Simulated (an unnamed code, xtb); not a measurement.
## C5H6GeO2: which of two isomers lies lower

We compare a, `O=C1C=CC(=O)[CH]1[GeH3]`, a singlet, with b, `[CH3][GeH]1[C](=O)C=C[C]1=O`, a singlet. Both are isolated molecules in the gas phase, relaxed with PBE-D3(BJ)/def2-SVP.

a (Å):

```xyz
14

C    -0.7879   -0.1540   -1.2226
C    -1.1122   -1.5920   -1.5017
C    -0.0337   -2.3778   -1.2647
C     1.1290   -1.5506   -0.8011
C     0.6408   -0.1116   -0.6966
Ge    0.7237    0.5699    1.1847
O    -1.5480    0.7879   -1.3807
O     2.2448   -1.9753   -0.5470
H    -2.1087   -1.9008   -1.8493
H     0.0438   -3.4689   -1.3763
H     1.2782    0.5886   -1.2749
H     0.1683    2.0117    1.1975
H    -0.1500   -0.3621    2.0614
H     2.1980    0.5304    1.6450
```

b (Å):

```xyz
14

C    -0.5153    1.6633   -1.1204
C     0.1493   -1.6255   -1.1946
C     1.0187   -2.2028   -0.1190
C     0.9839   -1.6535    1.1276
C     0.0772   -0.4884    1.3858
Ge   -0.8957   -0.1016   -0.3535
O     0.1489   -2.0499   -2.3396
O     0.0146    0.0695    2.4702
H     0.5783    1.8268   -1.1637
H    -0.9293    1.7279   -2.1450
H    -0.9726    2.4541   -0.4951
H    -2.4134   -0.4008   -0.2641
H     1.6647   -3.0587   -0.3833
H     1.5991   -2.0230    1.9670
```

Estimate E(b) − E(a) at the level CCSD(T)/def2-SVP + ΔMP2/def2-TZVPP.

Calculated at CCSD(T)/def2-SVP + ΔMP2/def2-TZVPP: E(b) − E(a) = +6.4 kcal/mol, so structure a lies lower.

The same difference at several levels:

| level | geometry | E(b) − E(a) (kcal/mol) | departure from the last row (kcal/mol) | job, with rough time for the two |
| --- | --- | --- | --- | --- |
| GFN2-xTB | GFN2-xTB | +25.8 | +19.4 | optimisation |
| HF/STO-3G | GFN2-xTB | +0.4 | −6.1 | single point, 1.6 s |
| r2SCAN-D4/def2-SVP | GFN2-xTB | +8.8 | +2.4 | single point, 8.7 s |
| PBE-D3(BJ)/def2-SVP | PBE-D3(BJ)/def2-SVP | +8.5 | +2.1 | optimisation, 48 s |
| HF/def2-SVP | PBE-D3(BJ)/def2-SVP | +13.9 | +7.5 | part of the CCSD(T) run |
| MP2/def2-SVP | PBE-D3(BJ)/def2-SVP | +12.5 | +6.1 | part of the CCSD(T) run |
| CCSD(T)/def2-SVP | PBE-D3(BJ)/def2-SVP | +11.6 | +5.2 | single point |
| CCSD(T)/def2-SVP + ΔMP2/def2-TZVPP | PBE-D3(BJ)/def2-SVP | +6.4 |  | single point, 4.4 min |

As drawn, b has 2 C–Ge, 2 C–H in place of 2 C–C, 2 Ge–H.

HF/STO-3G finds them nearly level. The largest departure from CCSD(T)/def2-SVP + ΔMP2/def2-TZVPP is that of GFN2-xTB, 19.4 kcal/mol. The last row adds to CCSD(T) the change of the MP2 difference between the two basis sets, here −5.2 kcal/mol, a large step that makes the value less sure.

With thermal terms from frequencies at re-optimised GFN2-xTB minima (ideal gas, soft modes damped towards free rotors, one conformer each, 298.15 K, 1 atm): on the last row, ΔE + ΔZPE = +7.5, ΔH = +8.2, ΔG = +7.0 kcal/mol.

The correlated steps freeze 16 core orbitals; the filled d shell of Ge is correlated, in a basis made for valence electrons. Programs: unnamed code, xtb 6.7.1; the last row on 2 threads of Intel(R) Xeon(R) Processor @ 2.70GHz on a shared host.
